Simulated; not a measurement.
Program: an electronic-structure code.

Input:

```yaml
crystal:
  lattice:
    - [7.67918, 0.0, 0.0]
    - [0.0, 7.67918, 0.0]
    - [0.0, 0.0, 18.2555]
  atoms:
    - { symbol: H, position: [0.409392, 0.0, 0.054778] }
    - { symbol: H, position: [0.090608, 0.0, 0.054778] }
    - { symbol: H, position: [0.909392, 0.0, 0.054778] }
    - { symbol: H, position: [0.590608, 0.0, 0.054778] }
    - { symbol: H, position: [0.409392, 0.5, 0.054778] }
    - { symbol: H, position: [0.090608, 0.5, 0.054778] }
    - { symbol: H, position: [0.909392, 0.5, 0.054778] }
    - { symbol: H, position: [0.590608, 0.5, 0.054778] }
    - { symbol: Si, position: [0.25, 0.0, 0.1021884] }
    - { symbol: Si, position: [0.75, 0.0, 0.1021884] }
    - { symbol: Si, position: [0.25, 0.5, 0.1021884] }
    - { symbol: Si, position: [0.75, 0.5, 0.1021884] }
    - { symbol: Si, position: [0.25019154, 0.25043758, 0.17285148] }
    - { symbol: Si, position: [0.76373361, 0.24905335, 0.17369286] }
    - { symbol: Si, position: [0.24314665, 0.75087198, 0.17979715] }
    - { symbol: Si, position: [0.74956707, 0.74977434, 0.17890888] }
    - { symbol: Si, position: [0.00976316, 0.26016407, 0.25379066] }
    - { symbol: Si, position: [0.50593492, 0.24104203, 0.23882825] }
    - { symbol: Si, position: [-0.0065241, 0.75255241, 0.26071502] }
    - { symbol: Si, position: [0.4967209, 0.75206085, 0.25267783] }
    - { symbol: Si, position: [-0.03624806, 0.0115917, 0.33329052] }
    - { symbol: Si, position: [0.5058841, 0.01028784, 0.32382952] }
    - { symbol: Si, position: [-0.01002131, 0.49793308, 0.33901973] }
    - { symbol: Si, position: [0.49843082, 0.48252849, 0.31283744] }
    - { symbol: Si, position: [0.23649513, 0.1126259, 0.36361233] }
    - { symbol: Si, position: [0.72651189, 0.0778717, 0.41344642] }
    - { symbol: Si, position: [0.26350296, 0.41401793, 0.39235715] }
    - { symbol: Si, position: [0.72155399, 0.39517059, 0.39466598] }
    - { symbol: Si, position: [0.49641889, 0.48516181, 0.4779991] }
    - { symbol: F, position: [0.48552134, 0.69423992, 0.48865899] }
    - { symbol: F, position: [0.48875216, 0.40498148, 0.55948118] }
basis:
  ecutwfc: 420.0
kpoints:
  mp_grid: { grid: [2, 2, 1] }
hamiltonian:
  xc: pbe
  pseudopotentials: { kind: paw, paw: { folder: soft_1 } }
scf:
  occupations: { method: gaussian, width: 0.05 }
  lower_state_search: "off"
  max_iter: 78
neb:
  images: 1
  f_tol: 0.05
  max_iterations: 8
  order_check: false
  constraints: [{ sites: [0, 1, 2, 3, 4, 5, 6, 7, 8, 9, 10, 11] }]
  final_atoms:
    - { symbol: H, position_ang: [0.40939201, 0.0, 0.05477801] }
    - { symbol: H, position_ang: [0.09060797, 0.0, 0.05477801] }
    - { symbol: H, position_ang: [0.90939198, 0.0, 0.05477801] }
    - { symbol: H, position_ang: [0.59060795, 0.0, 0.05477801] }
    - { symbol: H, position_ang: [0.40939201, 0.49999998, 0.05477801] }
    - { symbol: H, position_ang: [0.09060797, 0.49999998, 0.05477801] }
    - { symbol: H, position_ang: [0.90939198, 0.49999998, 0.05477801] }
    - { symbol: H, position_ang: [0.59060795, 0.49999998, 0.05477801] }
    - { symbol: Si, position_ang: [0.24999999, 0.0, 0.10218838] }
    - { symbol: Si, position_ang: [0.74999997, 0.0, 0.10218838] }
    - { symbol: Si, position_ang: [0.24999999, 0.49999998, 0.10218838] }
    - { symbol: Si, position_ang: [0.74999997, 0.49999998, 0.10218838] }
    - { symbol: Si, position_ang: [0.24149585, 0.25178303, 0.17192149] }
    - { symbol: Si, position_ang: [0.74278242, 0.24650284, 0.17608164] }
    - { symbol: Si, position_ang: [0.25548535, 0.75052405, 0.17894574] }
    - { symbol: Si, position_ang: [0.75844242, 0.75033932, 0.17845748] }
    - { symbol: Si, position_ang: [-0.00406667, 0.2601519, 0.24714421] }
    - { symbol: Si, position_ang: [0.4840253, 0.23516633, 0.24700838] }
    - { symbol: Si, position_ang: [0.00849434, 0.74561461, 0.25638537] }
    - { symbol: Si, position_ang: [0.50928688, 0.75359591, 0.25366745] }
    - { symbol: Si, position_ang: [0.03102557, 0.00771242, 0.32295402] }
    - { symbol: Si, position_ang: [0.53173912, -0.06351164, 0.35905691] }
    - { symbol: Si, position_ang: [0.00754399, 0.49219168, 0.33400622] }
    - { symbol: Si, position_ang: [0.50095589, 0.48817394, 0.31485993] }
    - { symbol: Si, position_ang: [0.30466587, 0.12867228, 0.35094644] }
    - { symbol: Si, position_ang: [0.76616783, 0.1302426, 0.35215814] }
    - { symbol: Si, position_ang: [0.27314433, 0.4178256, 0.39517272] }
    - { symbol: Si, position_ang: [0.73955119, 0.41441522, 0.39110315] }
    - { symbol: Si, position_ang: [0.50942837, 0.45214136, 0.49119108] }
    - { symbol: F, position_ang: [0.55776257, 0.80840318, 0.43036066] }
    - { symbol: F, position_ang: [0.50528156, 0.26419072, 0.53391819] }
```

Run as:

```bash
$ dft run input.yaml --threads 2 --pin off --max-ram 5120MiB --backend cpu --events-out ev --progress --plain --runs-dir out
```

Does this input run?

The program refused the input.

```
Error: 31 input errors — fix all and re-run
  1. invalid value for `neb.final_atoms`: atom 0 takes position alone, and under basis.gaussian position_ang alone
  2. invalid value for `neb.final_atoms`: atom 1 takes position alone, and under basis.gaussian position_ang alone
  3. invalid value for `neb.final_atoms`: atom 2 takes position alone, and under basis.gaussian position_ang alone
  4. invalid value for `neb.final_atoms`: atom 3 takes position alone, and under basis.gaussian position_ang alone
  5. invalid value for `neb.final_atoms`: atom 4 takes position alone, and under basis.gaussian position_ang alone
  6. invalid value for `neb.final_atoms`: atom 5 takes position alone, and under basis.gaussian position_ang alone
  7. invalid value for `neb.final_atoms`: atom 6 takes position alone, and under basis.gaussian position_ang alone
[...]
 29. invalid value for `neb.final_atoms`: atom 28 takes position alone, and under basis.gaussian position_ang alone
 30. invalid value for `neb.final_atoms`: atom 29 takes position alone, and under basis.gaussian position_ang alone
 31. invalid value for `neb.final_atoms`: atom 30 takes position alone, and under basis.gaussian position_ang alone
```

The PBE path search behind this (31 atoms in its input) lasted 0.03 s of wall time on 2 threads of Arm Neoverse V1. The host was shared with other jobs. The program was a development build.
